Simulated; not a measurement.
Gd+, 63 electrons, occupied as [Xe] 4f7.5 5d0.5 6s1 (fractional occupations, a model configuration). Calculated with a radial shooting solver on a logarithmic mesh with Libxc functionals: Dirac Kohn-Sham, exchange-only B88, spin-unpolarised, spherical densities, point nucleus; open shells fill j = l - 1/2 first.

Unscreened Slater integrals over Kohn-Sham orbitals (hartree). Large and small components are both included. Empty in this configuration: 5d5/2.

| integral | value |
|---|---|
| F0(5d3/2,5d3/2) | 0.33582 |
| F2(5d3/2,5d3/2) | 0.16695 |
| F0(5d3/2,6s1/2) | 0.26831 |
| G2(5d3/2,6s1/2) | 0.090186 |
| F0(5d3/2,4f7/2) | 0.44126 |
| F2(5d3/2,4f7/2) | 0.10388 |
| G3(5d3/2,4f7/2) | 0.042355 |
| G5(5d3/2,4f7/2) | 0.031295 |
| F0(5d3/2,4f5/2) | 0.44207 |
| F2(5d3/2,4f5/2) | 0.10240 |
| G1(5d3/2,4f5/2) | 0.055002 |
| G3(5d3/2,4f5/2) | 0.040983 |
| F0(5d3/2,5d5/2) | 0.33105 |
| F2(5d3/2,5d5/2) | 0.16440 |
| G2(5d3/2,5d5/2) | 0.16432 |
| G4(5d3/2,5d5/2) | 0.10574 |
| F0(6s1/2,6s1/2) | 0.23776 |
| F0(6s1/2,4f7/2) | 0.30902 |
| G3(6s1/2,4f7/2) | 0.012116 |
| F0(6s1/2,4f5/2) | 0.30935 |
| G3(6s1/2,4f5/2) | 0.011735 |
| F0(6s1/2,5d5/2) | 0.26619 |
| G2(6s1/2,5d5/2) | 0.093250 |
| F0(4f7/2,4f7/2) | 1.0389 |
| F2(4f7/2,4f7/2) | 0.47976 |
| F4(4f7/2,4f7/2) | 0.29840 |
| F6(4f7/2,4f7/2) | 0.21396 |
| F0(4f7/2,4f5/2) | 1.0471 |
| F2(4f7/2,4f5/2) | 0.48408 |
| F4(4f7/2,4f5/2) | 0.30118 |
| G2(4f7/2,4f5/2) | 0.48306 |
| G4(4f7/2,4f5/2) | 0.30058 |
| G6(4f7/2,4f5/2) | 0.21556 |
| F0(4f7/2,5d5/2) | 0.43026 |
| F2(4f7/2,5d5/2) | 0.098516 |
| F4(4f7/2,5d5/2) | 0.047551 |
| G1(4f7/2,5d5/2) | 0.053172 |
| G3(4f7/2,5d5/2) | 0.039451 |
| G5(4f7/2,5d5/2) | 0.029189 |
| F0(4f5/2,4f5/2) | 1.0555 |
| F2(4f5/2,4f5/2) | 0.48854 |
| F4(4f5/2,4f5/2) | 0.30407 |
| F0(4f5/2,5d5/2) | 0.43101 |
| F2(4f5/2,5d5/2) | 0.097071 |
| F4(4f5/2,5d5/2) | 0.046515 |
| G1(4f5/2,5d5/2) | 0.050861 |
| G3(4f5/2,5d5/2) | 0.038103 |
| G5(4f5/2,5d5/2) | 0.028274 |
| F0(5d5/2,5d5/2) | 0.32648 |
| F2(5d5/2,5d5/2) | 0.16211 |
| F4(5d5/2,5d5/2) | 0.10427 |

Timing: the run behind this took 0.21 s (wall time) on one thread of Arm Neoverse V2. The host was shared with other jobs, which can slow a run.
